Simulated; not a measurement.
Reactions of `C[N](C)[In]([OH])[F]`.

Isolated molecules relaxed with PBE0-D4/def2-TZVP; ΔE leaves out vibrations. CCSD(T)/CBS is the MP2 limit (def2-TZVPP, def2-QZVPP) plus CCSD(T) − MP2 in def2-TZVPP, frozen cores. This one scheme is used for every species. Functionals use def2-TZVPP. def2 core potentials past Kr. For Br, In outer-core shells are correlated without core-valence functions, which leaves a few kJ/mol of doubt a bond. Scalar relativity is left out up to krypton. Each species was taken in one conformer, which may not be the lowest.

```
                                                                                               reaction  CCSD(T)/CBS(def2) (kcal/mol)
                                                   `C[N](C)[In]([OH])[F]` + H₂ → `[OH][InH][F]` + `CNC`                          -3.1
`C[N](C)[In]([OH])[F]` + `C[O][Al]([OH])[O][SiH3]` → `[OH][In]([OH])[F]` + `C[O][Al]([O][SiH3])[N](C)C`                           9.2
                                `C[N](C)[In]([OH])[F]` + `O[SiH3]` → `C[N](C)[In]([OH])[O][SiH3]` + H–F                           1.8
                                             `C[N](C)[In]([OH])[F]` + HBr → `[OH][In]([F])[Br]` + `CNC`                             ?
```

Task: Fill in the missing values. (An estimate is asked.)

Result: Computed: `C[N](C)[In]([OH])[F]` + HBr → `[OH][In]([F])[Br]` + `CNC`: -27.5 kcal/mol.

Largest T1 diagnostic: 0.017, for `[OH][In]([OH])[F]`.

Wall-clock times of runs on species here (2 to 20 atoms): PBE0-D4/def2-TZVPP single point (12 runs), 0.05 to 6 s each on 2 to 3 threads, plus one NVIDIA H100 GPU for 4 of the runs; PBE0-D4/def2-TZVP vibrational analysis (8 runs), 0.15 to 93 s each on 2 threads, plus one NVIDIA H100 GPU for one of the runs. The processor was AMD EPYC 7R13 (where recorded). Some hosts and some GPUs were shared with other jobs. The program was a development build.
